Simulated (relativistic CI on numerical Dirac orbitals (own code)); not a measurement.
**Slater and spin-orbit integrals, No XXVI**

Calculated at this level of theory: Dirac-Coulomb-Breit CI, orbitals from a KLI potential per configuration, a model potential for QED, unscaled Slater integrals (own radial code, finite nucleus).

Slater integrals F^k, G^k are unscaled and averaged over j, outside the closed core [Kr] 4d10 4f14; ζ comes from projecting the Hamiltonian with its Breit term on Σ l·s of the shell.

- 5s2 5p6 5d9: ζ(5d) = 63373 cm⁻¹; <r>(5d) = 0.6501, <r^2>(5d) = 0.4751 (bohr units).
- 5s2 5p6 5d8 5f: F^2(5d,5d) = 160700, F^4(5d,5d) = 111050, ζ(5d) = 63607, F^2(5d,5f) = 149600, F^4(5d,5f) = 102030, G^1(5d,5f) = 185400, G^3(5d,5f) = 118840, G^5(5d,5f) = 86752, ζ(5f) = 10006 cm⁻¹; <r>(5d) = 0.6496, <r^2>(5d) = 0.4744, <r>(5f) = 0.7159, <r^2>(5f) = 0.581 (bohr units).
- 5s2 5p5 5d10: ζ(5p) = 649880 cm⁻¹; <r>(5p) = 0.5872, <r^2>(5p) = 0.3867 (bohr units).

**Question.** Give the Racah parameters of the d shell in 5s2 5p6 5d8 5f.

**Answer.** B = F²/49 − 5F⁴/441 = 2020 cm⁻¹ and C = 35F⁴/441 = 8814 cm⁻¹.

Averages of the first 10 configurations, taken without configuration mixing, which lowers the lowest level and can move excited configurations by several eV; other configurations of the list can lie among them:

```tsv
Configuration	Parity	States	Average energy above the lowest level (eV)
5s2 5p6 5d9	even	10	9.3
5s2 5p6 5d8 5f	odd	630	178.9
5s2 5p5 5d10	odd	6	203.3
5s2 5p6 5d8 6s	even	90	177.4
5s2 5p6 5d8 5g	even	810	337.2
5s 5p6 5d10	even	2	375.1
5s2 5p5 5d9 5f	even	840	371.4
5s2 5p6 5d8 6p	odd	270	246.0
5s2 5p6 5d7 5f 6s	odd	3360	348.5
5s2 5p6 5d7 6s 6p	odd	1440	415.9
```

Run time: the calculation behind this needed 3.2 s of wall time on one thread of Intel Xeon Platinum 8375C (Ice Lake). The host was shared, so the time is rough.
